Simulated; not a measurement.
`O[SiH2]C(O)Cl`. The species carries charge 0 and has multiplicity 1.

Cartesian coordinates in Å:
```
O -1.193 0.368 1.754
Si -0.626 -0.647 0.598
C 0.695 0.244 -0.439
O 1.089 -0.552 -1.488
Cl -0.114 1.791 -1.021
H -1.533 1.210 1.444
H -1.667 -1.099 -0.358
H -0.012 -1.790 1.313
H 1.534 0.619 0.152
H 1.827 -0.144 -1.954
```

(1) What are the harmonic wavenumbers in cm⁻¹ at PBE0-D4/def2-TZVP (finite differences of forces, unscaled)? (Best estimate.)

(2) Is this a minimum?

(3) Give the ideal-gas thermochemistry at 298.15 K and 1 bar (rigid rotor, harmonic oscillator; point group C1, symmetry number 1).

(4) And at 400, 500, 600, 800 and 1000 K?

(5) Rotational constants (cm⁻¹)?

Answers

(1) The program gave: 82, 130, 235, 283, 329, 363, 444, 516, 666, 729, 750, 842, 900, 922, 962, 1122, 1170, 1262, 1409, 2240, 2256, 3070, 3819, 3896.

(2) Yes, all 24 modes are real.

(3) Zero-point energy 169.8 kJ/mol; H(298) − E = 190.8 kJ/mol; entropy 347.7 J/(mol·K), of which translation 167.8, rotation 114.8, vibration 65.0; G(298) − E = 87.2 kJ/mol. Modes under 100 cm⁻¹ are hindered rotations or soft bends, so the harmonic entropy is rough.

(4) 
| T (K) | H − E (kJ/mol) | S (J/mol/K) | G − E (kJ/mol) |
| --- | --- | --- | --- |
| 400 | 203.1 | 383.0 | 49.9 |
| 500 | 217.0 | 413.9 | 10.1 |
| 600 | 232.2 | 441.6 | -32.7 |
| 800 | 265.7 | 489.7 | -126.0 |
| 1000 | 302.1 | 530.2 | -228.1 |

(5) 0.136, 0.07821, 0.05306.

Wall-clock times of runs on this molecule (10 atoms): PBE0-D4/def2-TZVP relaxation, 31 s; PBE0-D4/def2-TZVP vibrational analysis, 2.5 min. They ran on 4 threads of Arm Neoverse V1. The hosts were shared with other jobs. The program was a development build.
